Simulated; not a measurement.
Values are calculated unless marked as measured or tabulated.
Correlation energies from several functionals, in hartree. Species: U69+ [Ar] 3d5; Ca+ [Ar] 4s1; Hs2+ [Rn] 5f14 6d5 7s1; Au6+ [Xe] 4f14 5d5; Ca16+ [He] 2s2. Level of theory: non-relativistic Kohn-Sham, PBE, spin-polarised, spherical densities, point nucleus (a radial shooting solver on a logarithmic mesh with Libxc functionals). Every spin shell is full or empty, so the densities are truly spherical. Functionals are evaluated on that one density, not self-consistently.

functional,U69+,Ca+,Hs2+,Au6+,Ca16+
PW92,-3.0801,-1.5363,-11.560,-7.8293,-0.41414
VWN5,-3.0885,-1.5435,-11.605,-7.8621,-0.41596
PZ,-3.0739,-1.5333,-11.570,-7.8296,-0.41413
Chachiyo,-3.0460,-1.5099,-11.443,-7.7421,-0.40930
P86,-1.8758,-0.85628,-7.8109,-5.1234,-0.20923
PW91,-1.4702,-0.82171,-7.4766,-4.9056,-0.13826
AM05,-2.8492,-1.3979,-10.971,-7.3834,-0.36355
TPSS,-1.2444,-0.75220,-6.9820,-4.5580,-0.11164
revTPSS,-1.2533,-0.76897,-7.0273,-4.5916,-0.11519
B95,-1.9521,-0.88750,-8.7544,-5.7016,-0.18023

Time and hardware: 5 timed runs behind this took 0.13 to 0.53 s of wall time each (median 0.22 s), on one thread (processor not recorded).
